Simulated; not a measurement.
Reactions of `C[SiH2][SiH](C)F`.

Isolated molecules relaxed with PBE0-D4/def2-TZVP; ΔE leaves out vibrations. CCSD(T)/CBS is the MP2 limit (def2-TZVPP, def2-QZVPP) plus CCSD(T) − MP2 in def2-TZVPP, frozen cores. This one scheme is used for every species, atoms too. Open shells (•) are unrestricted, without spin–orbit coupling. Spin–orbit coupling would lower the free atoms: a little for F. def2 core potentials past Kr. Bonds to I are less sure, by a few kJ/mol each and by 10 to 20 or more in all where they break to atoms, as the def2 sets lack core-valence functions. One conformer a species, not always the lowest.

**Question.** Order these by ΔE at CCSD(T)/CBS, lowest first. (Best estimate.)
A. `C[SiH2][SiH](C)F` + H₂O → `C[SiH](F)[SiH2]O` + CH₄
B. `C[SiH2][SiH](C)F` + `N[SiH2]C=O` → `C[SiH](F)[SiH2]N` + `C[SiH2]C=O`
C. `C[SiH2][SiH](C)F` → `CC(F)([SiH3])[SiH3]`
D. `C[SiH2][SiH](C)F` + `CC(Cl)I` → `C[SiH2][SiH](F)Cl` + `CC(C)I`
E. `C[SiH2][SiH](C)F` → `C[SiH]([SiH3])CF`
F. `C[SiH2][SiH](C)F` → F• + `C[SiH][SiH2]C`•
G. `C[SiH2][SiH](C)F` + `BO` → `BO[SiH](C)F` + `C[SiH3]`
H. `C[SiH2][SiH](C)F` + HCl → `C[SiH2][SiH](C)Cl` + H–F

**Answer.** D (-138.2 kJ/mol), G (-120.0 kJ/mol), A (-82.4 kJ/mol), B (+8.7 kJ/mol), H (+25.2 kJ/mol), E (+243.3 kJ/mol), C (+291.0 kJ/mol), F (+640.7 kJ/mol).

Largest T1 diagnostic: 0.014, for `N[SiH2]C=O`.

Wall times of runs on species here (2 to 14 atoms): CCSD(T)/def2-QZVPP single point (5 runs), 0.75 to 37 s each on 2 threads; CCSD(T)/def2-TZVPP single point (19 runs), 0.25 s to 12 min each on 2 to 4 threads, plus one NVIDIA H100 GPU for 2 of the runs. They ran on various AMD EPYC and Arm Neoverse processors (where recorded). Some hosts and some GPUs were shared, so the times are rough. The program was a development build.
